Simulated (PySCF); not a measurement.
Molfile (atoms numbered from 1):
```
C5H11NSi3
     RDKit          3D

 20 20  0  0  0  0  0  0  0  0999 V2000
    2.4904   -0.5612   -1.7102 C   0  0  0  0  0  0  0  0  0  0  0  0
    2.1290   -0.6255   -0.4404 C   0  0  0  0  0  0  0  0  0  0  0  0
    1.8081    0.5525    0.4026 C   0  0  0  0  0  0  0  0  0  0  0  0
   -0.1053    0.7408    0.5439 Si  0  0  0  0  0  4  0  0  0  0  0  0
   -0.2852    2.2327    1.6584 C   0  0  0  0  0  0  0  0  0  0  0  0
   -0.4371    3.1474    2.3352 N   0  0  0  0  0  0  0  0  0  0  0  0
   -1.4395    0.7184   -1.3961 Si  0  0  0  0  0  4  0  0  0  0  0  0
   -2.3663   -0.7773   -0.5949 C   0  0  0  0  0  0  0  0  0  0  0  0
   -1.4556   -1.1164    1.0755 Si  0  0  0  0  0  4  0  0  0  0  0  0
    2.6922   -1.4423   -2.2949 H   0  0  0  0  0  0  0  0  0  0  0  0
    2.6133    0.3846   -2.2131 H   0  0  0  0  0  0  0  0  0  0  0  0
    2.0117   -1.5884    0.0415 H   0  0  0  0  0  0  0  0  0  0  0  0
    2.2354    0.4319    1.3989 H   0  0  0  0  0  0  0  0  0  0  0  0
    2.2306    1.4584   -0.0338 H   0  0  0  0  0  0  0  0  0  0  0  0
   -0.7998    0.3497   -2.6638 H   0  0  0  0  0  0  0  0  0  0  0  0
   -2.3491    1.8305   -1.6880 H   0  0  0  0  0  0  0  0  0  0  0  0
   -3.4186   -0.5477   -0.4305 H   0  0  0  0  0  0  0  0  0  0  0  0
   -2.3674   -1.6521   -1.2437 H   0  0  0  0  0  0  0  0  0  0  0  0
   -0.8274   -2.4444    1.0840 H   0  0  0  0  0  0  0  0  0  0  0  0
   -2.3646   -1.0808    2.2242 H   0  0  0  0  0  0  0  0  0  0  0  0
  1  2  2  0
  2  3  1  0
  3  4  1  0
  4  5  1  0
  5  6  3  0
  4  7  1  0
  7  8  1  0
  8  9  1  0
  9  4  1  0
  1 10  1  0
  1 11  1  0
  2 12  1  0
  3 13  1  0
  3 14  1  0
  7 15  1  0
  7 16  1  0
  8 17  1  0
  8 18  1  0
  9 19  1  0
  9 20  1  0
M  END
```

- NMR shieldings at PBE0/pcSseg-1/GIAO
- GFN2-xTB structure
- run in PySCF 2.14
- relativity neglected, one conformer, rapidly exchanging positions averaged, in vacuum

Referencing at the same level of theory: $^{13}$C (186.93 ppm) vs TMS.

**Question.** Do the $^{13}$C shifts follow the atomic charges (in e)? Tabulate both.

**Answer.** 
```
atoms  hybridisation  δ (ppm)  σ para (ppm)  Hirshfeld    IAO  Mulliken  ESP-fitted
   C2            sp2    141.2          -213      -0.04  -0.13     -0.27       +0.01
   C5             sp    124.1          -201      -0.04  -0.14     -0.19       +0.17
   C1            sp2    123.3          -190      -0.10  -0.33     -0.14       -0.54
   C3            sp3     28.5           -95      -0.15  -0.50     -0.45       -0.43
   C8            sp3    -10.1           -61      -0.25  -0.81     -0.87       -0.35
```

Correlation coefficients of δ with charge over these carbons: Hirshfeld +0.94, IAO +0.95, Mulliken +0.91, ESP-fitted +0.49; with the paramagnetic shielding -1.00. With so few points, grouped by hybridisation, these coefficients are fragile. Charge is one influence among several: hybridisation and low-lying excitations act through the paramagnetic term.

Shifts are as computed. Against solution values, carbons near 30 ppm lie about +3 ppm off and those near 130 ppm about +5 ppm. Of 1211 compounds with measured shifts, 218 miss one by over three times the rms of a fit or turn the order of signals round; such compounds aren't used in these exercises.

The PBE0/pcSseg-1 NMR shielding run behind this (20 atoms in its input) took 60 s of wall time on one thread of Arm Neoverse V2, with a peak memory of 0.96 GiB. The host was shared with other jobs.
